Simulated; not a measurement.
All-electron atom: Pa in [Rn] 5f2 6d1 7s2.

Calculated with a radial shooting solver on a logarithmic mesh with Libxc functionals: scalar-relativistic Kohn-Sham, r2SCAN, spin-polarised, spherical densities, finite nucleus; open shells are filled with parallel spins first (spin-orbit coupling, left out, can overturn this in heavy ions); meta-GGA in the generalised Kohn-Sham scheme; Fermi nuclear charge, rms radius 5.6995 fm.

Energy parts (eV):
| part | energy |
|---|---|
| total | -739981.89 |
| kinetic | 865378.43 |
| electron-nucleus | -1868811.18 |
| Hartree | 276049.11 |
| exchange-correlation | -12598.25 |

Orbitals (lengths in bohr, moments of r in powers of bohr; <r^-3> diverges for s and p1/2; r(max) is where P^2 peaks):
| orbital | occ. | eigenvalue (eV) | <r^2> | <r^-3> | r(max) |
|---|---|---|---|---|---|
| 1s up | 1 | -113017.3 | 0.0002702 | - | 0.008288 |
| 1s down | 1 | -113017.3 | 0.0002702 | - | 0.008288 |
| 2s up | 1 | -21079.86 | 0.004040 | - | 0.04911 |
| 2s down | 1 | -21079.85 | 0.004040 | - | 0.04911 |
| 2p up | 3 | -17585.29 | 0.003592 | 45370 | 0.04184 |
| 2p down | 3 | -17585.28 | 0.003592 | 45370 | 0.04184 |
| 3s up | 1 | -5316.462 | 0.02584 | - | 0.1388 |
| 3s down | 1 | -5316.247 | 0.02584 | - | 0.1388 |
| 3p up | 3 | -4339.910 | 0.02761 | 10980 | 0.1413 |
| 3p down | 3 | -4339.687 | 0.02761 | 10980 | 0.1413 |
| 3d up | 5 | -3473.923 | 0.02300 | 1229 | 0.1156 |
| 3d down | 5 | -3473.749 | 0.02300 | 1229 | 0.1156 |
| 4s up | 1 | -1353.057 | 0.1197 | - | 0.3096 |
| 4s down | 1 | -1352.938 | 0.1197 | - | 0.3096 |
| 4p up | 3 | -1032.688 | 0.1392 | 2867 | 0.3301 |
| 4p down | 3 | -1032.604 | 0.1392 | 2866 | 0.3301 |
| 4d up | 5 | -702.9062 | 0.1525 | 292.0 | 0.3335 |
| 4d down | 5 | -702.8059 | 0.1525 | 291.9 | 0.3335 |
| 4f up | 7 | -352.1723 | 0.1540 | 64.63 | 0.2914 |
| 4f down | 7 | -351.9765 | 0.1540 | 64.62 | 0.2915 |
| 5s up | 1 | -299.1264 | 0.5233 | - | 0.6477 |
| 5s down | 1 | -298.4418 | 0.5220 | - | 0.6471 |
| 5p up | 3 | -201.2090 | 0.6640 | 657.0 | 0.7183 |
| 5p down | 3 | -200.2339 | 0.6619 | 660.5 | 0.7175 |
| 5d up | 5 | -95.5098 | 0.9368 | 54.32 | 0.8149 |
| 5d down | 5 | -94.2053 | 0.9333 | 54.72 | 0.8137 |
| 5f up | 2 | -2.7029 | 3.313 | 4.675 | 1.112 |
| 5f down | 0 | -1.0636 | 3.540 | 4.663 | 1.108 |
| 6s up | 1 | -47.3343 | 2.573 | - | 1.389 |
| 6s down | 1 | -45.9227 | 2.585 | - | 1.390 |
| 6p up | 3 | -23.7286 | 3.917 | 105.8 | 1.654 |
| 6p down | 3 | -22.3754 | 3.932 | 105.2 | 1.654 |
| 6d up | 1 | -2.7352 | 12.41 | 3.715 | 2.436 |
| 6d down | 0 | -1.5918 | 14.91 | 3.240 | 2.474 |
| 7s up | 1 | -4.4951 | 18.69 | - | 3.539 |
| 7s down | 1 | -3.8483 | 21.49 | - | 3.731 |
| 7p up | 0 | -1.1381 | 39.31 | 8.286 | 4.866 |
| 7p down | 0 | -0.8259 | 37.09 | 7.612 | 5.097 |

The highest occupied level is 5f up at -2.703 eV. The density falls to 0.001 e/bohr^3 at r = 5.45 bohr. Spin moment in Bohr magnetons: 3. The spin density at the nucleus is 15.01 e/bohr^3 (1s 0.20, 2s -0.59, 3s -4.86, 4s 6.76, 5s -23.66, 6s 9.86, 7s 27.31). The electron density at the nucleus is 6.295e+06 e/bohr^3 (large components only).

Run time: the calculation behind this took 0.33 s of wall time on one thread (processor not recorded).
